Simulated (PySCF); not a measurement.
Vertical excitation energies

Compound: Cu(IMe)I, C5H8CuIN2 (singlet state).
SMILES: `Cn1cc[n+](C)[c-]1->[Cu][I]`

The calculation used PySCF 2.14.0, density-fitted response routines, TDDFT wB97X-D/def2-SVPD, vertical, gas phase, core orbitals frozen in the response, def2 core potentials past Kr. Geometry: PBE0-D3(BJ)/def2-SVP; no solvent, vibrations or thermal averaging. Spin–orbit coupling is left out.

Q: List the vertical singlet excitations with oscillator strengths and describe the spectrum.

A: 

```json
{"state": "S1", "E (eV)": "4.77", "E (hartree)": "0.1752", "f": "0.0003", "|μ| (D)": "0.12", "main configurations (H = HOMO, L = LUMO)": "H-1→L (81%), H-7→L (14%)"}
{"state": "S2", "E (eV)": "4.85", "E (hartree)": "0.1782", "f": "0.038", "|μ| (D)": "1.43", "main configurations (H = HOMO, L = LUMO)": "H-2→L (56%), H-3→L (27%), H→L (10%)"}
{"state": "S3", "E (eV)": "4.86", "E (hartree)": "0.1786", "f": "0.132", "|μ| (D)": "2.67", "main configurations (H = HOMO, L = LUMO)": "H→L (68%), H-4→L (9%), H-2→L (8%)"}
{"state": "S4", "E (eV)": "5.38", "E (hartree)": "0.1978", "f": "0.043", "|μ| (D)": "1.45", "main configurations (H = HOMO, L = LUMO)": "H→L+2 (26%), H→L+3 (24%), H→L+4 (23%)"}
{"state": "S5", "E (eV)": "5.39", "E (hartree)": "0.1981", "f": "0.0001", "|μ| (D)": "0.08", "main configurations (H = HOMO, L = LUMO)": "H-6→L (95%)"}
{"state": "S6", "E (eV)": "5.41", "E (hartree)": "0.1987", "f": "0.0024", "|μ| (D)": "0.34", "main configurations (H = HOMO, L = LUMO)": "H-5→L (76%), H→L+3 (15%)"}
{"state": "S7", "E (eV)": "5.43", "E (hartree)": "0.1994", "f": "0.053", "|μ| (D)": "1.61", "main configurations (H = HOMO, L = LUMO)": "H→L+3 (31%), H→L+4 (21%), H→L+2 (17%)"}
{"state": "S8", "E (eV)": "5.44", "E (hartree)": "0.1998", "f": "0.077", "|μ| (D)": "1.93", "main configurations (H = HOMO, L = LUMO)": "H-1→L+4 (46%), H-1→L+2 (41%)"}
{"state": "S9", "E (eV)": "5.68", "E (hartree)": "0.2087", "f": "0.193", "|μ| (D)": "2.99", "main configurations (H = HOMO, L = LUMO)": "H-1→L+3 (57%), H-1→L+6 (16%), H-4→L (8%)"}
{"state": "S10", "E (eV)": "5.93", "E (hartree)": "0.2178", "f": "0.0037", "|μ| (D)": "0.41", "main configurations (H = HOMO, L = LUMO)": "H-4→L (50%), H→L (15%)"}
{"state": "S11", "E (eV)": "5.97", "E (hartree)": "0.2193", "f": "0.048", "|μ| (D)": "1.46", "main configurations (H = HOMO, L = LUMO)": "H-2→L+3 (45%), H-2→L+6 (12%), H-3→L+3 (12%)"}
{"state": "S12", "E (eV)": "5.99", "E (hartree)": "0.2202", "f": "0.0001", "|μ| (D)": "0.07", "main configurations (H = HOMO, L = LUMO)": "H-7→L (70%), H-1→L (10%)"}
{"state": "S13", "E (eV)": "6.05", "E (hartree)": "0.2224", "f": "0.0013", "|μ| (D)": "0.24", "main configurations (H = HOMO, L = LUMO)": "H-3→L (56%), H-2→L (26%), H-7→L (9%)"}
{"state": "S14", "E (eV)": "6.34", "E (hartree)": "0.2329", "f": "0.040", "|μ| (D)": "1.29", "main configurations (H = HOMO, L = LUMO)": "H→L+1 (62%), H-4→L+1 (28%)"}
{"state": "S15", "E (eV)": "6.37", "E (hartree)": "0.2342", "f": "0.286", "|μ| (D)": "3.44", "main configurations (H = HOMO, L = LUMO)": "H-2→L+2 (44%), H-2→L+4 (26%), H-4→L (9%)"}
```

Triplets (Tamm–Dancoff): T1 4.44 eV, H→L (62%), H-4→L (31%); T2 4.51 eV, H-2→L (55%), H-3→L (41%); T3 4.73 eV, H-1→L (80%), H-7→L (15%); T4 4.76 eV, H-4→L+1 (63%), H-8→L+1 (24%).

The lowest singlet comes at 260 nm (460 kJ/mol) in the ultraviolet; it is dark (f under 0.0005); its leading configuration is HOMO-1→LUMO (81%). The most intense listed level is S15 at 6.37 eV (195 nm, f = 0.286), 1.60 eV above S1. It is the last of those listed, so stronger ones may follow. S4/S5 lie within about 0.01 eV of each other. For S1 the Löwdin share of copper is 12% in HOMO-1 and 27% in LUMO; for S15 the Löwdin share of copper is 48% in HOMO-2 and 30% in LUMO+2. Of the 15 states listed, 9 reach f = 0.01 and 3 stay under 0.0005. Orbital energies (eV): HOMO-3 -9.13, HOMO-2 -8.48, HOMO-1 -7.59, HOMO -7.54, LUMO 0.97, LUMO+1 1.45, LUMO+2 1.59. No computed singlet lies in the visible range (380 to 750 nm); the lowest, at 260 nm, stands 1.51 eV above its violet end (3.26 eV). Only the lowest 15 singlets were computed, as vertical energies without vibronic structure.

Cost: the TDDFT wB97X-D/def2-SVPD run behind this (17 atoms in its input) took 3.2 min (wall time) on one thread of Arm Neoverse V2, with a peak memory of 1.6 GiB. The host was shared with other jobs, which can slow a run.
